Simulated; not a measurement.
Neutral tin, 50 electrons, occupied as [Kr] 4d10 5s2 5p2 (the NIST ground configuration). Calculated with a radial shooting solver on a logarithmic mesh with Libxc functionals: Dirac Kohn-Sham, PBE, spin-unpolarised, spherical densities, point nucleus; open shells are shared between the two j in proportion to 2j + 1.

X-ray form factor f0, the Fourier transform of the density (f0(0) = 50):

sin(theta)/lambda (1/angstrom)  f0 (electrons)
0.05                                    48.935
0.1                                     46.373
0.15                                    43.323
0.2                                     40.301
0.25                                    37.443
0.3                                     34.768
0.4                                     30.004
0.5                                     26.114
0.6                                     23.106
0.8                                     19.077
1                                       16.368
1.25                                    13.492
1.5                                     10.930
2                                        7.377

Run time: the run behind this took 0.19 s (wall time) on one thread (processor not recorded).
